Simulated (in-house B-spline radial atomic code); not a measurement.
Inner levels of tennessine as electrons are removed. A shift is the extra binding of the orbital against the neutral atom ([Rn] 5f14 6d10 7s2 7p1/2(2) 7p3/2(3)). The density at the nucleus is averaged over the nuclear charge. Computed with an all-electron radial atomic-structure program (B-spline basis): Dirac-Hartree-Fock, jj configuration that fills j = l - 1/2 first, finite nuclei.

For ions that NIST doesn't list, the configuration is carried over from the isoelectronic series.

A number in brackets counts the electrons of a j subshell.

```csv
ion,configuration,shift of 5p3/2 (eV),shift of 3p3/2 (eV),shift of 6p1/2 (eV),radius of 5p3/2 (bohr),radius of 3p3/2 (bohr),radius of 6p1/2 (bohr),Σ<r²> (bohr²),change of density at nucleus (bohr⁻³)
Ts,[Rn] 5f14 6d10 7s2 7p1/2(2) 7p3/2(3),0,0,0,0.50719,0.11588,0.87452,97.816,-
Ts+,[Rn] 5f14 6d10 7s2 7p1/2(2) 7p3/2(2),7.7923,7.8048,7.8063,0.5072,0.11588,0.87449,81.547,328
Ts2+,[Rn] 5f14 6d10 7s2 7p1/2(2) 7p3/2(1),16.684,16.726,16.704,0.50721,0.11588,0.87441,69.645,763.6
Ts3+,[Rn] 5f14 6d10 7s2 7p1/2(2),26.438,26.527,26.449,0.50723,0.11588,0.87429,60.036,1279.4
Ts4+,[Rn] 5f14 6d10 7s2 7p1/2(1),38.922,39.071,38.647,0.50718,0.11588,0.8756,54.221,832
Ts5+,[Rn] 5f14 6d10 7s2,52.072,52.307,51.435,0.50713,0.11588,0.87593,49.011,268.1
Ts6+,[Rn] 5f14 6d10 7s1,66.683,67.052,65.849,0.50703,0.11588,0.87495,44.83,-4462.4
Ts7+,[Rn] 5f14 6d3/2(4) 6d5/2(5) 7s1,84.996,85.768,83.755,0.50699,0.11588,0.87249,41.961,-3728.4
Ts8+,[Rn] 5f14 6d3/2(4) 6d5/2(3) 7s2,107.25,108.79,105.3,0.507,0.11588,0.86844,40.274,3468.7
Ts9+,[Rn] 5f14 6d3/2(4) 6d5/2(2) 7s2,126.92,129.04,124.34,0.50693,0.11588,0.86557,37.77,4626.3
Ts10+,[Rn] 5f14 6d3/2(4) 6d5/2(1) 7s2,147.17,149.97,143.87,0.50685,0.11588,0.86254,35.423,5831.5
Ts11+,[Rn] 5f14 6d3/2(4) 6d5/2(1) 7s1,164.46,167.66,160.64,0.5067,0.11588,0.86084,32.322,-283.5
Ts12+,[Rn] 5f14 6d3/2(4) 6d5/2(1),182.19,185.83,177.79,0.50653,0.11588,0.85906,29.377,-6868.3
Ts13+,[Rn] 5f14 6d3/2(4),203.94,208.46,198.58,0.50641,0.11587,0.85569,27.444,-6142.7
Ts14+,[Rn] 5f14 6d3/2(3),226.97,232.44,218.96,0.5062,0.11587,0.85016,25.709,-5186.2
Ts15+,[Rn] 5f14 6d3/2(2),250.5,257.01,239.71,0.50596,0.11587,0.84463,24.054,-4175.3
Ts16+,[Rn] 5f14 6d3/2(1),274.52,282.18,260.8,0.50571,0.11587,0.83913,22.471,-3111.2
Ts17+,[Rn] 5f14,299.01,307.92,282.22,0.50543,0.11586,0.83364,20.956,-1992
Ts18+,[Rn] 5f5/2(6) 5f7/2(7),333.65,347.33,311.33,0.50397,0.11586,0.82473,20.176,262.1
Ts19+,[Rn] 5f5/2(6) 5f7/2(6),368.88,387.68,340.9,0.50247,0.11586,0.8161,19.43,2594.1
Ts20+,[Rn] 5f5/2(6) 5f7/2(5),404.69,428.95,370.92,0.50093,0.11585,0.80774,18.715,4999.8
Ts21+,[Rn] 5f5/2(6) 5f7/2(4),441.05,471.14,401.39,0.49937,0.11585,0.79964,18.029,7483
Ts22+,[Rn] 5f5/2(6) 5f7/2(3),477.96,514.23,432.29,0.49778,0.11584,0.79178,17.369,10041.6
Ts23+,[Rn] 5f5/2(6) 5f7/2(2),515.41,558.22,463.63,0.49617,0.11584,0.78414,16.735,12673.2
```

Timing: 24 timed runs behind this took 0.99 to 2.6 s of wall time each (median 1.7 s), on one thread (processor not recorded).
